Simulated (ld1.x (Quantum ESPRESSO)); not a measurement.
**Scattering properties, PAW potential for Pu**

ld1.x (Quantum ESPRESSO) 7.5 input, shortened:

```
&input
   title='Pu', zed=94., rel=2, dft='PBE', iswitch=3,
   config='[Rn] 5f6 6d0 7s0 7p0', rel_dist='average'
 /
 &inputp
   pseudotype=3, lpaw=.true., tm=.true., lloc=-1, rcloc=2.65,
   nlcc=.true., new_core_ps=.true., rcore=1.06,
   which_augfun='BESSEL', rmatch_augfun=0.60
 /
8
6S  1  0   2.00   0.00  2.15  2.30  0.0
7S  2  0   0.00   0.00  2.15  2.30  0.0
6P  2  1   6.00   0.00  2.70  3.70  0.0
7P  3  1   0.00   0.00  2.70  3.70  0.0
6D  3  2   0.00   0.00  0.80  0.90  0.0
6D  3  2   0.00   0.40  0.80  0.90  0.0
5F  4  3   6.00   0.00  1.35  1.60  0.0
5F  4  3   0.00   0.85  1.35  1.60  0.0
 &test
   configts(1)='5f6 6s2 6p6 6d0 7s0 7p0'
 /
```

Open shells are filled in proportion to 2j + 1 (rel_dist='average').

The phase is arctan(r·u′/u) with u = r·R(r), unwrapped; energies in Ry, scanned from -7 to 5 Ry. A pole is an energy at which the radial function vanishes at the test radius. The pseudo phase is shifted by a multiple of π to meet the all-electron one at the reference energy, and phase errors are pseudo minus all-electron; the curves can meet again beyond the range given. Levels narrower than the energy grid can be missing from the lists of poles.

Problem. For each channel, where are the poles, and over which energies does the pseudopotential scatter like the atom?

Solution.

| channel | radius (bohr) | reference energy (Ry) | poles, all-electron | poles, pseudo | unbroken range about the reference energy with phases within 0.05 rad | phase error 1 Ry above the reference energy (rad) |
| --- | --- | --- | --- | --- | --- | --- |
| s | 4.01 | -1.07 | -0.40, 3.56 | -0.40, 3.67 | below 1.2 | +0.000 |
| p1/2 | 4.01 | -0.79 | -3.17, 0.25, 4.39 | -3.17, 0.18, 3.43 | below 0.8 | -0.015 |
| p3/2 | 4.01 | -0.69 | -2.42, 0.73 | -2.42, 0.56, 3.38 | below 0.9 | -0.021 |
| d3/2 | 4.01 | -1.00 | -0.77, 2.15 | -0.77, 2.15 | below 4.2 | +0.000 |
| d5/2 | 4.01 | -0.95 | -0.68, 2.28 | -0.68, 2.28 | below 4.3 | +0.000 |
| f5/2 | 4.01 | -1.15 | -1.13, 1.16, 4.65 | -1.13, 1.16, 4.69 | the whole range | +0.000 |
| f7/2 | 4.01 | -1.07 | -1.05, 1.20, 4.70 | -1.05, 1.20, 4.75 | the whole range | +0.000 |

The ghost test of this file was not conclusive. The 6d radius (0.90 bohr) lies inside the outermost node of the all-electron wave (1.03 bohr), which a nodeless pseudo-wave cannot match soundly.

Phases in the d3/2 channel:

```json
{"E (Ry)": "-7.00", "all-electron": "1.470", "pseudo": "1.470"}
{"E (Ry)": "-6.74", "all-electron": "1.468", "pseudo": "1.468"}
{"E (Ry)": "-6.48", "all-electron": "1.465", "pseudo": "1.465"}
{"E (Ry)": "-6.22", "all-electron": "1.463", "pseudo": "1.463"}
{"E (Ry)": "-5.96", "all-electron": "1.460", "pseudo": "1.460"}
{"E (Ry)": "-5.70", "all-electron": "1.457", "pseudo": "1.457"}
{"E (Ry)": "-5.44", "all-electron": "1.454", "pseudo": "1.454"}
{"E (Ry)": "-5.18", "all-electron": "1.450", "pseudo": "1.450"}
{"E (Ry)": "-4.92", "all-electron": "1.446", "pseudo": "1.446"}
{"E (Ry)": "-4.66", "all-electron": "1.442", "pseudo": "1.442"}
{"E (Ry)": "-4.40", "all-electron": "1.438", "pseudo": "1.438"}
{"E (Ry)": "-4.14", "all-electron": "1.432", "pseudo": "1.432"}
{"E (Ry)": "-3.88", "all-electron": "1.426", "pseudo": "1.426"}
{"E (Ry)": "-3.62", "all-electron": "1.419", "pseudo": "1.419"}
{"E (Ry)": "-3.36", "all-electron": "1.411", "pseudo": "1.411"}
{"E (Ry)": "-3.10", "all-electron": "1.402", "pseudo": "1.402"}
{"E (Ry)": "-2.84", "all-electron": "1.390", "pseudo": "1.390"}
{"E (Ry)": "-2.58", "all-electron": "1.376", "pseudo": "1.376"}
{"E (Ry)": "-2.32", "all-electron": "1.357", "pseudo": "1.357"}
{"E (Ry)": "-2.06", "all-electron": "1.331", "pseudo": "1.331"}
{"E (Ry)": "-1.80", "all-electron": "1.289", "pseudo": "1.289"}
{"E (Ry)": "-1.54", "all-electron": "1.210", "pseudo": "1.210"}
{"E (Ry)": "-1.28", "all-electron": "0.955", "pseudo": "0.955"}
{"E (Ry)": "-1.02", "all-electron": "-0.982", "pseudo": "-0.982"}
{"E (Ry)": "-0.76", "all-electron": "-1.577", "pseudo": "-1.577"}
{"E (Ry)": "-0.50", "all-electron": "-1.719", "pseudo": "-1.719"}
{"E (Ry)": "-0.24", "all-electron": "-1.827", "pseudo": "-1.827"}
{"E (Ry)": "0.02", "all-electron": "-1.980", "pseudo": "-1.980"}
{"E (Ry)": "0.28", "all-electron": "-2.334", "pseudo": "-2.334"}
{"E (Ry)": "0.54", "all-electron": "-3.395", "pseudo": "-3.394"}
{"E (Ry)": "0.80", "all-electron": "-4.202", "pseudo": "-4.202"}
{"E (Ry)": "1.06", "all-electron": "-4.453", "pseudo": "-4.453"}
{"E (Ry)": "1.32", "all-electron": "-4.564", "pseudo": "-4.564"}
{"E (Ry)": "1.58", "all-electron": "-4.628", "pseudo": "-4.628"}
{"E (Ry)": "1.84", "all-electron": "-4.672", "pseudo": "-4.672"}
{"E (Ry)": "2.10", "all-electron": "-4.707", "pseudo": "-4.707"}
{"E (Ry)": "2.36", "all-electron": "-4.737", "pseudo": "-4.736"}
{"E (Ry)": "2.62", "all-electron": "-4.765", "pseudo": "-4.765"}
{"E (Ry)": "2.88", "all-electron": "-4.796", "pseudo": "-4.795"}
{"E (Ry)": "3.14", "all-electron": "-4.832", "pseudo": "-4.832"}
{"E (Ry)": "3.40", "all-electron": "-4.882", "pseudo": "-4.881"}
{"E (Ry)": "3.66", "all-electron": "-4.963", "pseudo": "-4.961"}
{"E (Ry)": "3.92", "all-electron": "-5.136", "pseudo": "-5.128"}
{"E (Ry)": "4.18", "all-electron": "-5.717", "pseudo": "-5.681"}
{"E (Ry)": "4.44", "all-electron": "-7.048", "pseudo": "-7.013"}
{"E (Ry)": "4.70", "all-electron": "-7.495", "pseudo": "-7.484"}
{"E (Ry)": "4.96", "all-electron": "-7.639", "pseudo": "-7.634"}
```

The calculation behind this needed 4.4 s (wall time) on one thread (processor not recorded).
